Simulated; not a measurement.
Program: an electronic-structure code.

Input file:

```yaml
crystal:
  periodic: [false, false, false]
  atoms:
    - { symbol: O, position_ang: [-1.595414, -0.061458, 0.284363] }
    - { symbol: C, position_ang: [-0.27422, 0.391567, 0.297899] }
    - { symbol: O, position_ang: [0.650144, -0.663076, 0.316776] }
    - { symbol: Si, position_ang: [0.29424, -2.083372, -0.557405] }
    - { symbol: "N", position_ang: [0.03824, 1.449378, 1.221009] }
    - { symbol: Si, position_ang: [0.250725, 2.050651, -0.442212] }
    - { symbol: H, position_ang: [-1.85319, -0.197938, 1.221721] }
    - { symbol: H, position_ang: [-0.140214, -1.74438, -1.955993] }
    - { symbol: H, position_ang: [1.597018, -2.827044, -0.579571] }
    - { symbol: H, position_ang: [-0.742121, -2.938147, 0.114764] }
    - { symbol: H, position_ang: [0.770227, 1.252521, 1.915072] }
    - { symbol: H, position_ang: [1.641452, 2.125714, -0.997371] }
    - { symbol: H, position_ang: [-1.445414, 0.038542, 0.284363] }
basis:
  gaussian: { orbitals: def2-SVP }
hamiltonian:
  xc: pbe
  dispersion: d4
neb:
  order_check: false
  images: 7
  f_tol: 0.05
  max_iterations: 8
  final_atoms:
    - { symbol: O, position_ang: [-1.74674143, 0.36716498, 0.78848464] }
    - { symbol: C, position_ang: [-0.4257572, 0.36664388, 0.41776622] }
    - { symbol: O, position_ang: [0.0352335, -1.02482542, 0.37034641] }
    - { symbol: Si, position_ang: [0.17331663, -1.86497505, -1.52000179] }
    - { symbol: "N", position_ang: [0.53633091, 1.2255421, 1.03190438] }
    - { symbol: Si, position_ang: [0.31136125, 1.69935437, -0.67851962] }
    - { symbol: H, position_ang: [-1.86855466, -0.35027315, 1.44460138] }
    - { symbol: H, position_ang: [0.94367269, -1.01903387, 0.74278717] }
    - { symbol: H, position_ang: [1.45188078, -2.56411354, -0.98118771] }
    - { symbol: H, position_ang: [-0.73597681, -3.02711655, -1.06411155] }
    - { symbol: H, position_ang: [0.35925441, 1.65516739, 1.9482949] }
    - { symbol: H, position_ang: [1.55148555, 1.62643848, -1.50792189] }
    - { symbol: H, position_ang: [-0.56520463, 2.87532638, -0.97754152] }
  initial_path: idpp
```

Launched with:

```bash
$ dft run input.yaml --threads 2 --pin off --max-ram 3072MiB --backend cpu --events-out ev --progress --plain --runs-dir out
```

Task: Is this a sound run?

Result: The last atom was typed 0.18 Å from the first. The program accepted the input, but its numbers aren't properties of this system. The run was cut off at its time limit.

```
WARN: NEB end point (image 0): max|allowed force component| = 2.229e3 eV/Å (the criterion of neb.relax_end_points is 1.000e-2). That is over neb.f_tol: it is no minimum, so the barrier can be far off. Relax it first
NEB end point (image 8): max|allowed force component| = 1.856e-2 eV/Å (the criterion of neb.relax_end_points is 1.000e-2)
NEB iter   1: max|band force component| = 7.315e1 eV/Å  barrier→ = 0.0000 eV  barrier← = 289.3564 eV  Δτ_max = 0.2000 Å  (477 SCF iters)
NEB iter   2: max|band force component| = 1.675e1 eV/Å  barrier→ = 0.0000 eV  barrier← = 289.3564 eV  Δτ_max = 0.2000 Å  (256 SCF iters)
NEB iter   3: max|band force component| = 1.034e1 eV/Å  barrier→ = 0.0000 eV  barrier← = 289.3564 eV  Δτ_max = 0.2000 Å  (264 SCF iters)
NEB iter   4: max|band force component| = 8.461e0 eV/Å  barrier→ = 0.0000 eV  barrier← = 289.3564 eV  Δτ_max = 0.2000 Å  (241 SCF iters)
NEB iter   5: max|band force component| = 4.605e0 eV/Å  barrier→ = 0.0000 eV  barrier← = 289.3564 eV  Δτ_max = 0.2000 Å  (235 SCF iters)
Error: SIGTERM received: run cancelled behind 507 evaluations of the mean field
```

Run time: the PBE-D4/def2-SVP path search behind this (13 atoms in its input) was stopped at its time limit after 90 s of wall time on 2 threads of AMD EPYC 7R43 (Zen 3), with a peak memory of 0.19 GiB. The host was shared, so the time is rough. The program was a development build.
